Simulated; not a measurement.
Q: These are the eigenvalues of the occupied orbitals of an atom or ion with whole-number occupations (hartree). All-electron calculation, scalar-relativistic Kohn-Sham, r2SCAN, spin-polarised, spherical densities, finite nucleus; meta-GGA in the generalised Kohn-Sham scheme; Fermi nuclear charge, rms radius of each element as measured or else 0.836 A^(1/3) + 0.57 fm. Program: a radial shooting solver on a logarithmic mesh with Libxc functionals.

| orbital | eigenvalue |
|---|---|
| 1s up | -4379.201 |
| 1s down | -4379.201 |
| 2s up | -823.8063 |
| 2s down | -823.8057 |
| 2p up | -682.2029 |
| 2p down | -682.2023 |
| 3s up | -209.5079 |
| 3s down | -209.4878 |
| 3p up | -170.1608 |
| 3p down | -170.1400 |
| 3d up | -136.4093 |
| 3d down | -136.3932 |
| 4s up | -54.25356 |
| 4s down | -54.24305 |
| 4p up | -41.35755 |
| 4p down | -41.35033 |
| 4d up | -28.47869 |
| 4d down | -28.46991 |
| 4f up | -14.92621 |
| 4f down | -14.90858 |
| 5s up | -12.37637 |
| 5s down | -12.31532 |
| 5p up | -8.39164 |
| 5p down | -8.30560 |
| 5d up | -4.18403 |
| 5d down | -4.07354 |
| 6s up | -2.13760 |
| 6s down | -2.03273 |
| 6p up | -1.16588 |
| 6p down | -1.07820 |
| 5f up | -0.41468 |
| 7s up | -0.37235 |
| 6d up | -0.31188 |

Which element is it, and in what charge state? The configuration may be excited. Open shells, if any, are filled with parallel spins first.

A: Z = 93, neptunium, charge +1: Np+ in [Rn] 5f4 6d1 7s1. The list shows which subshells hold electrons but not how many an open one holds; the 1s level, -4379.2 hartree, gives Z - s = 93.6 by -(Z - s)^2/2, which with screening and relativity narrows Z to a few neighbours, and the depths of the outer levels then fix element, charge and occupations together.

Run time: the run behind this took 0.25 s (wall time) on one thread (processor not recorded).
